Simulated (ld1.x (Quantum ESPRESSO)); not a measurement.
## Pseudopotential generation for Ni (Z = 28): TM, LDA (PZ), scalar-relativistic.

- Element: Ni
- Generator: ld1.x (Quantum ESPRESSO) 7.5
- Type: norm-conserving Troullier–Martins (Kleinman–Bylander form)
- Functional: LDA (PZ)
- Relativity: scalar-relativistic
- Frozen core: [Ar]
- Valence charge: 10
- Reference configuration: 3d8 4s1.5 4p0 (charge +0.5)
- Partial waves: 4p (bound, empty): rc 2.40 bohr; 3d (bound): rc 1.35 bohr; 4f channel at 0.15 Ry: rc 2.45 bohr; 4s (bound): rc 1.90 bohr
- Local potential: the s channel
- Core correction: Bessel-smoothed model core inside 1.25 bohr

All-electron outer shells of the reference configuration (LDA (PZ), scalar-relativistic, ld1.x):

```tsv
shell	level (eV)	outermost node (bohr)	outermost maximum (bohr)
3p	-75.65	0.27	0.65
3d	-13.50	–	0.63
4s	-9.56	0.92	2.15
4p	-4.40	1.00	2.84
```

(1) Does this generation succeed?

Results:

(1) No. ld1.x (Quantum ESPRESSO) 7.5 stopped with "run_pseudo: Errors in PS-KS equation": the pseudo-atom solver did not find the valence states with the expected number of nodes, which is the usual sign of a ghost state.

Time and hardware: the calculation behind this lasted 0.28 s of wall time on one thread (processor not recorded).
